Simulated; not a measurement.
## Worked example: CCl3F + GeH(CH3)Cl → CCl2F + GeH(CH3)Cl2

Gas-phase species: CCl3F (trichlorofluoromethane) `FC(Cl)(Cl)Cl`, singlet; GeH(CH3)Cl, doublet; CCl2F `F[C](Cl)Cl`, doublet; GeH(CH3)Cl2, singlet. A radical takes Cl: the energy is the difference in strength between the C–Cl bond broken and the Ge–Cl bond made.

Shapes, held fixed at every level: PBE0-D4/def2-TZVP. Programs: an electronic-structure code. The zero-point and thermal change to 298 K, harmonic and unscaled (PBE0-D4/def2-TZVP), is +1.5 kJ/mol.

At CCSD(T)/def2-TZVPP; 1 Eh = 2625.50 kJ/mol:

| species | energy (Eh) |
| --- | --- |
| CCl3F | -1516.934133 |
| GeH(CH3)Cl | -2575.776502 |
| CCl2F | -1057.152760 |
| GeH(CH3)Cl2 | -3035.599565 |

Work out ΔH(298 K) of the reaction at this level.


1. Products less reactants: (-1057.152760) + (-3035.599565) − [(-1516.934133) + (-2575.776502)] = -0.041690 Eh = -109.5 kJ/mol.
2. With the thermal change: -109.5 + (+1.5) = -108.0 kJ/mol.

Other levels give -145.9 (HF/def2-SVP) to -96.7 kJ/mol (MP2/def2-SVP). No measured value is set beside it here. Open shells run unrestricted. Relativity is left out for Ge. Outer-core shells of Ge are correlated, in sets that cover them unevenly.

Cost: 16 timed runs behind this (inputs of 4 to 8 atoms) needed 1.1 s to 2.4 min of wall time each (median 12 s), on 2 to 4 threads of AMD EPYC 9R45 or Arm Neoverse V1 (where recorded). Some hosts were shared with other jobs. The program was a development build.
